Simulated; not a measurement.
Ag(pzH)I (C3H4AgIN2). Charge 0, multiplicity 1. Geometry PBE-D4/def2-SVP.

```tsv
atom	x (Å)	y (Å)	z (Å)
Ag1	-1.1172	0.5490	-2.3627
C2	-0.3547	-1.0819	0.2738
C3	0.3987	-0.9561	1.4618
C4	0.9639	0.3162	1.3953
I5	-2.1137	1.2337	-4.6335
N6	-0.2575	0.0358	-0.4688
N7	0.5435	0.8671	0.2272
H8	-0.9616	-1.9219	-0.0826
H9	0.5164	-1.6925	2.2622
H10	1.6225	0.8605	2.0806
H11	0.7597	1.7901	-0.1531
```

In the def2 sets Ag, I take a core potential, while STO-3G treats all electrons; there is no spin–orbit coupling. HSE06 is defined as in plane-wave codes, on full-range PBE exchange. Another isomer (singlet) lies 0.19 eV lower at PBE0-D4/def2-TZVP; other spin states weren't run for this one.

**Question.** Estimate the orbital energies around the gap (eV) with HF/STO-3G, PBE-D4/def2-TZVP, r2SCAN-D4/def2-TZVP, PBE0-D4/def2-TZVP, HSE06-D4/def2-TZVP.

**Answer.** 
```
orbital  HF/STO-3G  PBE-D4/def2-TZVP  r2SCAN-D4/def2-TZVP  PBE0-D4/def2-TZVP  HSE06-D4/def2-TZVP
 HOMO−9     -10.26             -8.20                -8.46              -9.82               -9.41
 HOMO−8      -9.56             -7.80                -8.07              -9.59               -9.17
 HOMO−7      -7.16             -7.68                -7.92              -9.30               -8.88
 HOMO−6      -7.05             -7.43                -7.74              -9.29               -8.88
 HOMO−5      -6.84             -7.41                -7.72              -8.89               -8.48
 HOMO−4      -6.19             -7.29                -7.56              -8.75               -8.34
 HOMO−3      -6.19             -7.22                -7.44              -8.49               -8.08
 HOMO−2      -5.32             -5.93                -6.11              -6.90               -6.51
 HOMO−1      -5.27             -5.02                -5.25              -6.02               -5.63
   HOMO      -4.48             -5.00                -5.22              -5.99               -5.61
   LUMO       5.39             -2.15                -2.02              -1.23               -1.61
 LUMO+1       7.16             -1.45                -1.11              -0.66               -1.02
 LUMO+2       7.70             -0.75                -0.47               0.02               -0.34
 LUMO+3       8.72             -0.72                -0.29               0.31               -0.07
 LUMO+4       9.14             -0.03                 0.32               0.60                0.26
 LUMO+5      13.28              0.13                 0.80               0.94                0.58
```

Time and hardware: 5 timed runs behind this (inputs of 11 atoms) took 0.6 to 3.2 s of wall time each (median 3.2 s), on 4 threads of Intel Xeon 6975P-C. For example: PBE-D4/def2-TZVP single point, 2.4 s; PBE0-D4/def2-TZVP single point, 3.2 s; r2SCAN-D4/def2-TZVP single point, 3.2 s. Launch command: `dft run in.yaml --threads 4 --pin off --events-out ev --progress --plain --max-ram 4787MiB`. The times give a sense of scale, and aren't a controlled comparison. The hosts were shared, so the times are rough. The program was a development build.
